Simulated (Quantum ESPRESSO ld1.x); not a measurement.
Results of a calculation; reference values are marked as such.
Species: the fermium ion Fm3+. Configuration: [Rn] 5f10 6f1 (not the ground configuration). Level of theory: Dirac Kohn-Sham, BP86, spin-unpolarised, spherical densities, point nucleus; open shells are shared between the two j in proportion to 2j + 1 (ld1.x of Quantum ESPRESSO 7.5).

Spin-orbit splittings of the eigenvalues, e(l+1/2) - e(l-1/2), with zeta = 2 splitting/(2l+1) and mean radii in bohr:

shell,occ.,splitting (eV),zeta (eV),<r> j=l-1/2,<r> j=l+1/2
2p,6,5858,3905,0.03948,0.05089
3p,6,1379,919.6,0.1208,0.1412
3d,10,264.4,105.8,0.1211,0.1270
4p,6,374.5,249.6,0.2759,0.3147
4d,10,66.32,26.53,0.3084,0.3195
4f,14,18.42,5.264,0.3022,0.3075
5p,6,97.22,64.81,0.5836,0.6646
5d,10,14.43,5.772,0.7251,0.7523
5f,10,2.200,0.6286,1.014,1.041
6p,6,16.75,11.17,1.345,1.572
6d,0,1.418,0.5672,2.097,2.188
6f,1,0.07477,0.02136,4.388,4.430

The calculation behind this needed 0.89 s (wall time) on one thread (processor not recorded).
